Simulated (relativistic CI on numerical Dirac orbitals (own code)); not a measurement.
What each ingredient does to the levels of Lv¹⁴⁺

Base calculation: Dirac-Coulomb-Breit CI, orbitals from a KLI potential per configuration, model QED, unscaled Slater integrals.

Configurations in the expansion (outside the closed core [Xe] 4f14 5d10): 5f¹⁴6s²6p⁶6d², 5f¹⁴6s²6p⁶6d7s, 5f¹⁴6s²6p⁶7s², 5f¹⁴6s²6p⁶6d6f, 5f¹⁴6s²6p⁵6d³, 5f¹⁴6s²6p⁶6d7p, 5f¹⁴6s²6p⁶6f², 5f¹⁴6s²6p⁶7s7p, 5f¹⁴6s²6p⁶5g², 5f¹⁴6s²6p⁶6f7s, 5f¹⁴6s²6p⁶6d5g, 5f¹⁴6s²6p⁶5g7s, 5f¹⁴6s²6p⁶6d6g, 5f¹⁴6s²6p⁶7p², 5f¹⁴6s²6p⁵6d²6f, 5f¹⁴6s²6p⁶6d7d, 5f¹⁴6s²6p⁶6f7p, 5f¹⁴6s²6p⁶5g7p, 5f¹⁴6s²6p⁶6d8s, 5f¹⁴6s²6p⁶5g6f, 5f¹⁴6s6p⁶6d³, 5f¹⁴6s²6p⁶6g², 5f¹⁴6s²6p⁵6d²7s, 5f¹⁴6s²6p⁶6g7s, 5f¹³6s²6p⁶6d²5g, 5f¹³6s²6p⁶6d³, 5f¹⁴6s²6p⁶6d8p, 5f¹⁴6s²6p⁶6d7f, 5f¹⁴6s²6p⁵6d²6g, 5f¹⁴6s²6p⁶6g7p. Double excitations out of closed p, d and f shells are left out; levels of such configurations are missing from the list, as are those of other unlisted configurations, and high levels can miss mixing partners. These lack a partner that the ground configuration has and come out too high: 5f¹⁴6s²6p⁵6d²6f, 5f¹⁴6s²6p⁵6d²7s, 5f¹³6s²6p⁶6d²5g, 5f¹⁴6s²6p⁵6d²6g.

Variants: (1) configuration mixing switched off; (2) one mean potential for all configurations. Shifts of the energy above 5f¹⁴6s²6p⁶6d² ³F2, in cm⁻¹, for the lowest level and the first level of each name with at least 55 % of one term (blank where a level changes its place among those of its configuration and J or its character, or is not in the variant):

| Level | Base | Δ(1) | Δ(2) |
| --- | --- | --- | --- |
| 5f¹⁴6s²6p⁶6d² ³F2 | 0 | 0 | 0 |
| 5f¹⁴6s²6p⁶6d² ³P0 | 26393 | +1036 | -6 |
| 5f¹⁴6s²6p⁶6d² ³F3 | 58752 | -194 | -175 |
| 5f¹⁴6s²6p⁶6d² ¹G4 | 74852 | +1007 | -172 |
| 5f¹⁴6s²6p⁶6d² ³P1 | 75491 | +350 | -173 |
| 5f¹⁴6s²6p⁶6d² ³F4 | 127749 | +555 | -344 |
| 5f¹⁴6s²6p⁶6d² ¹S0 | 167699 | +45 | -379 |
| 5f¹⁴6s²6p⁶6d7s ³D1 | 280922 | -7238 | -1072 |
| 5f¹⁴6s²6p⁶6d7s ³D2 | 285801 | -6772 | -1054 |
| 5f¹⁴6s²6p⁶6d7s ³D3 | 343869 | -6958 | -1074 |
| 5f¹⁴6s²6p⁶6d7s ¹D2 | 355154 | -6461 | -1042 |
| 5f¹⁴6s²6p⁶6d7p ³F°2 | 425679 | -1636 | -1263 |
| 5f¹⁴6s²6p⁵6d³ ⁵D°0 | 502574 | -7750 | -1100 |
| 5f¹⁴6s²6p⁶7s² ¹S0 | 567490 | -5094 | -769 |

At this charge energies of transitions that change n are usually good to better than 1 %, and those within a shell (Δn = 0) to a few per cent. Terms inside the open d or f shell come out 10 to 20 % too wide with unscaled integrals. Levels and lines within the n = 5 or 6 shells can be off by up to 10 % or somewhat more, and those that change n by about 2 %, since core polarisation is missing.

Ionisation energy from the two ground configurations alone: base 242.855 eV.

LS names give the leading component of a level, which can be under half, so a name can repeat, a term be missing and a line seem to break the LS rules.

Time and hardware: 3 timed runs behind this took 7.2 to 12 s of wall time each, on one thread of Intel Xeon Platinum 8175M (Skylake/Cascade Lake). The hosts were shared, so the times are rough.
